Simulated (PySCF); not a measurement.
**Me2Si(SeBu)2: calculation and literature**

Molfile (atoms numbered from 1):
```
C10H24Se2Si
     RDKit          3D

 37 36  0  0  0  0  0  0  0  0999 V2000
    5.1188    1.5684    0.3053 C   0  0  0  0  0  0  0  0  0  0  0  0
    3.6185    1.7610    0.4589 C   0  0  0  0  0  0  0  0  0  0  0  0
    2.8034    0.8496   -0.4517 C   0  0  0  0  0  0  0  0  0  0  0  0
    1.3093    1.0495   -0.2804 C   0  0  0  0  0  0  0  0  0  0  0  0
    0.2093   -0.0553   -1.4809 Se  0  0  0  0  0  2  0  0  0  0  0  0
   -0.0439   -1.8789   -0.1225 Si  0  0  0  0  0  4  0  0  0  0  0  0
    1.5610   -2.7726    0.2626 C   0  0  0  0  0  0  0  0  0  0  0  0
   -1.1995   -3.0328   -1.0485 C   0  0  0  0  0  0  0  0  0  0  0  0
   -0.8130   -1.2084    1.9312 Se  0  0  0  0  0  2  0  0  0  0  0  0
   -2.0837    0.1869    1.3864 C   0  0  0  0  0  0  0  0  0  0  0  0
   -3.3442   -0.3243    0.7154 C   0  0  0  0  0  0  0  0  0  0  0  0
   -4.3440    0.7814    0.3795 C   0  0  0  0  0  0  0  0  0  0  0  0
   -3.8433    1.7954   -0.6390 C   0  0  0  0  0  0  0  0  0  0  0  0
    5.4127    0.5320    0.5352 H   0  0  0  0  0  0  0  0  0  0  0  0
    5.4452    1.7801   -0.7255 H   0  0  0  0  0  0  0  0  0  0  0  0
    5.6840    2.2313    0.9777 H   0  0  0  0  0  0  0  0  0  0  0  0
    3.3253    1.5800    1.5081 H   0  0  0  0  0  0  0  0  0  0  0  0
    3.3544    2.8130    0.2510 H   0  0  0  0  0  0  0  0  0  0  0  0
    3.0814    1.0245   -1.5050 H   0  0  0  0  0  0  0  0  0  0  0  0
    3.0586   -0.2031   -0.2442 H   0  0  0  0  0  0  0  0  0  0  0  0
    0.9871    0.8296    0.7504 H   0  0  0  0  0  0  0  0  0  0  0  0
    1.0205    2.0875   -0.5050 H   0  0  0  0  0  0  0  0  0  0  0  0
    2.0327   -3.1232   -0.6682 H   0  0  0  0  0  0  0  0  0  0  0  0
    1.3573   -3.6473    0.9018 H   0  0  0  0  0  0  0  0  0  0  0  0
    2.2704   -2.1221    0.7940 H   0  0  0  0  0  0  0  0  0  0  0  0
   -2.1591   -2.5537   -1.2888 H   0  0  0  0  0  0  0  0  0  0  0  0
   -1.4050   -3.9218   -0.4322 H   0  0  0  0  0  0  0  0  0  0  0  0
   -0.7306   -3.3609   -1.9899 H   0  0  0  0  0  0  0  0  0  0  0  0
   -2.3193    0.7126    2.3249 H   0  0  0  0  0  0  0  0  0  0  0  0
   -1.5333    0.8825    0.7372 H   0  0  0  0  0  0  0  0  0  0  0  0
   -3.0694   -0.8539   -0.2124 H   0  0  0  0  0  0  0  0  0  0  0  0
   -3.8220   -1.0729    1.3682 H   0  0  0  0  0  0  0  0  0  0  0  0
   -5.2634    0.3067   -0.0033 H   0  0  0  0  0  0  0  0  0  0  0  0
   -4.6410    1.2995    1.3089 H   0  0  0  0  0  0  0  0  0  0  0  0
   -3.5401    1.3013   -1.5760 H   0  0  0  0  0  0  0  0  0  0  0  0
   -2.9686    2.3540   -0.2718 H   0  0  0  0  0  0  0  0  0  0  0  0
   -4.6225    2.5330   -0.8830 H   0  0  0  0  0  0  0  0  0  0  0  0
  1  2  1  0
  2  3  1  0
  3  4  1  0
  4  5  1  0
  5  6  1  0
  6  7  1  0
  6  8  1  0
  6  9  1  0
  9 10  1  0
 10 11  1  0
 11 12  1  0
 12 13  1  0
  1 14  1  0
  1 15  1  0
  1 16  1  0
  2 17  1  0
  2 18  1  0
  3 19  1  0
  3 20  1  0
  4 21  1  0
  4 22  1  0
  7 23  1  0
  7 24  1  0
  7 25  1  0
  8 26  1  0
  8 27  1  0
  8 28  1  0
 10 29  1  0
 10 30  1  0
 11 31  1  0
 11 32  1  0
 12 33  1  0
 12 34  1  0
 13 35  1  0
 13 36  1  0
 13 37  1  0
M  END
```

Measured values that the calculation should reproduce: δ 77Se Se5/Se9 -96.0; δ 29Si Si6 18.1 ppm (measured; solution; U. Herzog, Habilitationsschrift, TU Bergakademie Freiberg, 2002/2003).

- NMR shieldings at KT2/pcSseg-1/GIAO
- structure optimised with PBE0-D3(BJ)/def2-SVP
- run in PySCF 2.14.0 with density-fitted response routines
- a single conformation, one averaged value for each set of equivalent atoms, non-relativistic, no solvent model

Set the calculated values beside the experiment.

Answers


Reference values: measured (solution; U. Herzog, Habilitationsschrift, TU Bergakademie Freiberg, 2002/2003).
```csv
atoms,quantity,reference,computed
Se5/Se9,δ 77Se vs Me2Se,-96.0,-165.1
Si6,δ 29Si vs TMS,18.1,52.4
```

Computed shifts are σ(ref) − σ with the named reference compound (TMS for H and C) calculated as an isolated molecule at the same level.

Relativistic effects, spin–orbit coupling among them, are left out; they matter for Se and for the light atoms bonded to it.

Timing: the KT2/pcSseg-1 NMR shielding run behind this (37 atoms in its input) needed 1.9 min on 2 threads of AMD EPYC 9R45, with a peak memory of 3.2 GiB. The host was shared with other jobs, which can slow a run.
